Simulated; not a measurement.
Basis-set series for CH3AlOS (`[AlH2][O]C=S`). Total charge 0; spin multiplicity 1. Geometry: relaxed with PBE0-D4/def2-TZVP. It is one conformer, not always the lowest.

```csv
functional,basis,functions,energy (Eh),HOMO (eV),LUMO (eV)
PBE0-D4,def2-SVP,79,-755.09762,-6.35,-1.96
PBE0-D4,def2-TZVPP,188,-755.45657,-6.53,-2.03
ωB97M-V,def2-SVP,79,-755.39847,-8.52,-0.15
ωB97M-V,def2-TZVPP,188,-755.76012,-8.73,-0.31
```

**Question.** Give the rows for def2-QZVPP. (Best estimate.)

**Answer.** The program gave:
```json
{"functional": "PBE0-D4", "basis": "def2-QZVPP", "functions": "344", "energy (Eh)": "-755.48293", "HOMO (eV)": "-6.57", "LUMO (eV)": "-2.06"}
{"functional": "ωB97M-V", "basis": "def2-QZVPP", "functions": "344", "energy (Eh)": "-755.78526", "HOMO (eV)": "-8.78", "LUMO (eV)": "-0.46"}
```

Wall-clock times of runs on this molecule (7 atoms): PBE0-D4/def2-SVP single point, 0.45 s; PBE0-D4/def2-TZVP vibrational analysis, 33 s. They ran on 2 threads of AMD EPYC 9R45. The hosts were shared with other jobs. The program was a development build.
